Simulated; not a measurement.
Problem. Name a neutral molecule of B, C, F, S and H with HOMO–LUMO gap (PBE0/def2-TZVPP) between 5.70 and 6.00 eV and size of the dipole moment (B3LYP/def2-TZVPP) between 1.60 and 1.90 D (PBE0-D4/def2-TZVP geometry).

Solution. `C=C(F)BS` (5.84 eV, 1.84 D). Other molecules can fit too; these were computed, each in one conformer that needn't be the lowest.

B3LYP here is the variant with VWN-RPA as its local correlation; programs differ in this.

Wall time of a run on this molecule: PBE0-D4/def2-TZVP vibrational analysis, 2.9 min. It ran on 2 threads of Arm Neoverse V1. Shared host; development build.
